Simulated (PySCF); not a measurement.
One change at a time: excitation energies

Computed, not measured: TDDFT CAM-B3LYP/def2-SVPD, vertical, gas phase, core orbitals frozen in the response (PySCF 2.14.0, density-fitted response routines). Geometries: GFN2-xTB; one conformer of each isolated species. Triplets are in the Tamm–Dancoff approximation. 'Strongest' means the level of largest summed f among the lowest 8 singlets; it needn't be the same kind of state in each.

Parent: `C(/C(=C\F)[C@@H]([SiH3])C)#N`, with lowest singlet excitation energy 5.91 eV, lowest triplet energy 3.55 eV, energy of the strongest computed level 5.91 eV, mean static polarisability 90.7 au, LUMO energy -0.40 eV, S1–T1 gap 2.36 eV. Its spectrum: 5.91 eV (f 0.275); 6.67 eV (f 0.007); 6.82 eV (f 0.006); 7.03 eV (f 0.003); 7.20 eV (f 0.045).

Shifts from the parent:

| change | SMILES | Δ S1 (eV) | Δ T1 (eV) | Δ strongest (eV) | Δ α (au) | Δ LUMO (eV) | Δ S1−T1 (eV) |
| --- | --- | --- | --- | --- | --- | --- | --- |
| terminal Si group replaced by H | CC/C(C#N)=C/F | +0.40 | +0.16 | +0.40 | -25.7 | +0.09 | +0.24 |
| ring closed by a new C-C bond | N#CC1=C(F)C[C@H]1[SiH3] | -0.02 | +0.02 | -0.02 | -3.1 | +0.07 | -0.04 |
| ring closed by a new C-Si bond | C[C@H]1[SiH2]C(F)=C1C#N | -0.17 | -0.04 | -0.17 | -2.7 | -0.23 | -0.13 |
| C replaced by Si | C[Si@H]([SiH3])/C(C#N)=C\F | +0.07 | +0.08 | +0.07 | +16.9 | -0.19 | -0.01 |
| terminal C group replaced by H | N#C/C(=C\F)C[SiH3] | +0.06 | -0.01 | +0.06 | -11.4 | -0.01 | +0.07 |
| C replaced by Si | N#C/C(=C\F)C([SiH3])[SiH3] | -0.20 | -0.12 | -0.20 | +14.2 | -0.11 | -0.08 |

**Question.** Predict the same shifts for this change: terminal F group replaced by H (`C=C(C#N)[C@H](C)[SiH3]`).

**Answer.** Δ lowest singlet excitation energy +0.04 eV, Δ lowest triplet energy +0.04 eV, Δ energy of the strongest computed level +0.04 eV, Δ mean static polarisability -0.7 au, Δ LUMO energy +0.02 eV, Δ S1–T1 gap 0.00 eV. Spectrum: 208 nm (f 0.271); 187 nm (f 0.016); 175 nm (f 0.043); 174 nm (f 0.007); 173 nm (f 0.012). S1 falls most with C replaced by Si (-0.20 eV), and it rises most with terminal Si group replaced by H (+0.40 eV). S1 is simply the lowest singlet of each species and needn't be the same kind of state throughout. Over these 7 changes the shifts of S1 and of the HOMO–LUMO gap correlate with r = 0.94.

Lowest levels of each derivative:
- `CC/C(C#N)=C/F`: 6.31 eV (f 0.324); 6.74 eV (f 0.000); 6.99 eV (f 0.001)
- `N#CC1=C(F)C[C@H]1[SiH3]`: 5.89 eV (f 0.239); 6.38 eV (f 0.005); 6.64 eV (f 0.003)
- `C[C@H]1[SiH2]C(F)=C1C#N`: 5.74 eV (f 0.234); 5.96 eV (f 0.006); 6.16 eV (f 0.002)
- `C[Si@H]([SiH3])/C(C#N)=C\F`: 5.98 eV (f 0.120); 6.13 eV (f 0.097); 6.68 eV (f 0.004)
- `N#C/C(=C\F)C[SiH3]`: 5.97 eV (f 0.290); 6.70 eV (f 0.004); 6.85 eV (f 0.003)
- `N#C/C(=C\F)C([SiH3])[SiH3]`: 5.71 eV (f 0.270); 6.58 eV (f 0.007); 6.74 eV (f 0.002)
- `C=C(C#N)[C@H](C)[SiH3]`: 5.95 eV (f 0.271); 6.61 eV (f 0.016); 7.07 eV (f 0.043)

Time and hardware: 8 timed runs behind this (TDDFT CAM-B3LYP/def2-SVPD; inputs of 13 to 16 atoms) took 21 to 73 s of wall time each (median 51 s), on one thread of various AMD EPYC and Arm Neoverse processors. The hosts were shared, so the times are rough.
